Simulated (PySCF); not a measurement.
17O chemical shifts

PySCF 2.14.0 with density-fitted response routines calculation with GFN2-xTB geometry and GIAO PBE0/pcSseg-1 shieldings; equivalent nuclei averaged, no solvent model, a single conformation, non-relativistic.

Shieldings were converted by a linear fit to measured shifts: 17O (scatter 10.7 ppm rms, 12.2 ppm with the 3 outliers that the fit left out vs liquid water, solution or neat liquid). A few per cent of atoms miss by over 2 rms, more outside the fitted compound classes.

(1) Give the 17O shifts of `CS(=O)(=O)[C@@H]1CC(=O)O1`, `CC[C@H](OC(F)F)OC(F)(F)F`.

(2) Order these by 17O shift, lowest first.
A. FC(F)(F)Sc1ccoc1
B. CC1CC(=COC(C)C)C1
C. FC1=C[C@](F)(C(F)(F)F)OC1
D. C=C[PH](=O)C=C
E. CC(=O)c1cncpc1

Results:

(1) 
| compound | environment | δ (ppm) |
| --- | --- | --- |
| [CH3:1][S:2](=[O:3])(=[O:4])[C@@H:5]1[CH2:6][C:7](=[O:8])[O:9]1 | O8: ester carbonyl oxygen | 370.6 |
| [CH3:1][S:2](=[O:3])(=[O:4])[C@@H:5]1[CH2:6][C:7](=[O:8])[O:9]1 | O9: ester alkoxy oxygen | 235.7 |
| [CH3:1][S:2](=[O:3])(=[O:4])[C@@H:5]1[CH2:6][C:7](=[O:8])[O:9]1 | O3: S=O oxygen | 154.9 |
| [CH3:1][S:2](=[O:3])(=[O:4])[C@@H:5]1[CH2:6][C:7](=[O:8])[O:9]1 | O4: S=O oxygen | 136.5 |
| [CH3:1][CH2:2][C@H:3]([O:4][CH:5]([F:6])[F:7])[O:8][C:9]([F:10])([F:11])[F:12] | O4: ether oxygen | 104.2 |
| [CH3:1][CH2:2][C@H:3]([O:4][CH:5]([F:6])[F:7])[O:8][C:9]([F:10])([F:11])[F:12] | O8: ether oxygen | 99.1 |

(2) D (0.7 ppm, P=O oxygen), C (43.6 ppm, ether oxygen), B (87.9 ppm, ether oxygen), A (246.5 ppm, aromatic ring oxygen), E (567.9 ppm, ketone oxygen).

Run times: 7 timed runs behind this (PBE0/pcSseg-1 NMR shielding; inputs of 13 to 26 atoms) took 27 to 99 s of wall time each (median 39 s), on one thread of Arm Neoverse N1 or Intel Xeon Platinum 8488C (where recorded). Some hosts were shared, so the times are rough.
